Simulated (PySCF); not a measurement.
## Magnetic susceptibility: `CC#[N]->[Al+3](<-[OH2])(<-[OH2])(<-[OH2])(<-[OH2])<-[OH2]`, [C2H13AlNO5]3+, charge +3

Geometry:
| atom | x (Å) | y (Å) | z (Å) |
| --- | --- | --- | --- |
| Al1 | 0.021 | 0.012 | -0.835 |
| N2 | -0.032 | 0.010 | 1.139 |
| C3 | -0.064 | -0.007 | 2.289 |
| C4 | -0.096 | -0.031 | 3.686 |
| H5 | -0.989 | 0.479 | 4.049 |
| H6 | 0.783 | 0.472 | 4.090 |
| H7 | -0.108 | -1.061 | 4.042 |
| O8 | 0.073 | 0.011 | -2.689 |
| H9 | 0.186 | -0.760 | -3.259 |
| H10 | -0.011 | 0.781 | -3.266 |
| O11 | 1.867 | 0.192 | -0.716 |
| H12 | 2.379 | 0.107 | 0.097 |
| H13 | 2.493 | 0.380 | -1.430 |
| O14 | -1.828 | -0.176 | -0.831 |
| H15 | -2.416 | -0.086 | -0.071 |
| H16 | -2.380 | -0.388 | -1.596 |
| O17 | -0.166 | 1.864 | -0.819 |
| H18 | 0.535 | 2.511 | -0.666 |
| H19 | -0.995 | 2.356 | -0.875 |
| O20 | 0.207 | -1.843 | -0.812 |
| H21 | -0.498 | -2.490 | -0.683 |
| H22 | 1.038 | -2.333 | -0.843 |

Total charge +3.

Computed, not measured: PySCF, GIAO B97-2/def2-SVP magnetisability, rotational g tensor and spin-rotation constants, non-relativistic, gas phase. Geometry: GFN2-xTB.

For an ion the centre-of-mass motion in the field is neglected.

(1) How diamagnetic is it, and how anisotropic?

(2) Split it along the inertial axes a, b, c into diamagnetic and paramagnetic parts about the centre of mass, with the quadrupole moment.

(3) And the rotational g tensor?

## Answers

(1) Isotropic -1541 × 10⁻³⁰ J/T², or -92.8 × 10⁻⁶ cm³/mol; principal values -1620, -1504, -1500 × 10⁻³⁰ J/T², anisotropy 118 × 10⁻³⁰ J/T² (root of half the summed squared differences of the principal values). The susceptibility is in cgs units.

(2) 
| axis | χ (10⁻⁶ cm³/mol) | diamagnetic (10⁻⁶ cm³/mol) | paramagnetic (10⁻⁶ cm³/mol) | summed x² of all electrons (Å²) | quadrupole Θ (D Å) |
| --- | --- | --- | --- | --- | --- |
| a | -97.6 | -728.9 | 631.4 | 280.2 | +38.31 |
| b | -90.5 | -1553.1 | 1462.7 | 85.9 | -19.16 |
| c | -90.5 | -1553.1 | 1462.7 | 85.9 | -19.16 |

Anisotropies 2χaa − χbb − χcc = -14.2 and 2χbb − χaa − χcc = +7.1 × 10⁻⁶ cm³/mol. Θ is traceless in Buckingham's convention.

(3) 
| axis | rotational constant (GHz) | g | nuclear part | electronic part |
| --- | --- | --- | --- | --- |
| a | 1.8312 | +0.0587 | 0.6018 | -0.5432 |
| b | 0.8022 | +0.0358 | 0.5870 | -0.5512 |
| c | 0.8015 | +0.0357 | 0.5865 | -0.5507 |

Prolate top; isotopes 27Al, 12C, 1H, 14N, 16O; no vibrational averaging.

Time and hardware: the PySCF run behind this (22 atoms in its input) took 46 s on one thread of Arm Neoverse V1, with a peak memory of 0.86 GiB. The host was shared, so the time is rough.
